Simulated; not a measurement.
`C[SiH](O)CF` → `C[SiH](F)CO`  (isomerisation)

Computed with an electronic-structure code on PBE0-D4/def2-TZVP structures; ΔE is electronic, products minus reactants. CBS: MP2 limit from def2 TZ/QZ plus the TZ coupled-cluster correction, frozen cores. Functionals use def2-TZVPP. One conformer a species, not always the lowest.

(1) Is it downhill or uphill in electronic energy at CCSD(T)/CBS, and by how much? (An estimate is asked.)

(2) What do these levels give: PBE-D4, B2PLYP, PBE, r2SCAN, PBE0, MP2/def2-TZVPP, CCSD/def2-TZVPP, CCSD(T)/def2-TZVPP, MP2/def2-QZVPP, SCS-MP2/def2-QZVPP, HF/CBS(def2), MP2/CBS(def2)? (Estimate.)

Largest T1 diagnostic among the species: 0.011.

Answers

(1) The program gave: Downhill: ΔE = -44.0 kJ/mol.

(2) Computed: PBE-D4 -42.3, B2PLYP -42.4, PBE -42.8, r2SCAN -42.4, PBE0 -43.2, MP2/def2-TZVPP -45.1, CCSD/def2-TZVPP -43.2, CCSD(T)/def2-TZVPP -43.2, MP2/def2-QZVPP -45.9, SCS-MP2/def2-QZVPP -44.4, HF/CBS(def2) -40.8, MP2/CBS(def2) -45.9 kJ/mol.

In def2-TZVPP, CCSD(T) changes the Hartree–Fock value by −3.5 kJ/mol (the triples alone add −0.1 kJ/mol) and MP2 changes it by −5.4 kJ/mol.

Wall-clock times of runs on species here (12 atoms): PBE-D4/def2-TZVPP single point (2 runs), 2.6 to 2.9 s each; PBE0-D4/def2-TZVP vibrational analysis, 2.9 min. They ran on 4 threads of Arm Neoverse V1 or Intel Xeon Platinum 8259CL. The hosts were shared, so the times are rough. The program was a development build.
